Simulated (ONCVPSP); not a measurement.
Transferability test, ONCV potential for boron (B)

- Element: boron
- Generator: ONCVPSP 4.0.1
- Type: optimised norm-conserving Vanderbilt (ONCV)
- Functional: PBEsol
- Relativity: scalar-relativistic
- Frozen core: none
- Valence charge: 5
- Reference configuration: 1s2 2s2 2p1
- Partial waves: 1s+2s: rc 0.70 bohr, ncon 4, nbas 7, qcut 17.1 1/bohr, 2 projectors; 2p: rc 2.00 bohr, ncon 4, nbas 9, qcut 4.3 1/bohr, 2 projectors, debl 0.7 Ha; d scattering state at 0.26 Ha: rc 1.90 bohr, ncon 3, nbas 7, qcut 5.3 1/bohr, 2 projectors, debl 3.6 Ha
- Local potential: polynomial inside 0.50 bohr (lpopt 5, dvloc0 -1 Ha)
- Core correction: none

Energies are relative to the spin-unpolarised reference configuration 1s2 2s2 2p1; without spin polarisation the order of configurations can differ from experiment. Not all tests gave a result: 1 of 4 tests not solved or not reliable.

| valence configuration | charge | ΔE all-electron (eV) | error AE − PS (meV) |
| --- | --- | --- | --- |
| 1s2 2s2 2p0 | +1 | 8.139 | +30 |
| 1s2 2s1 2p0 | +2 | 33.401 | +102 |
| 1s2 2s0 2p3 | 0 | 11.656 | -42 |

Note: no bound ghost flagged; GHOST(+) flagged for p at 34.2 eV.

Timing: the ONCVPSP run behind this took 2.1 s on one thread (processor not recorded).
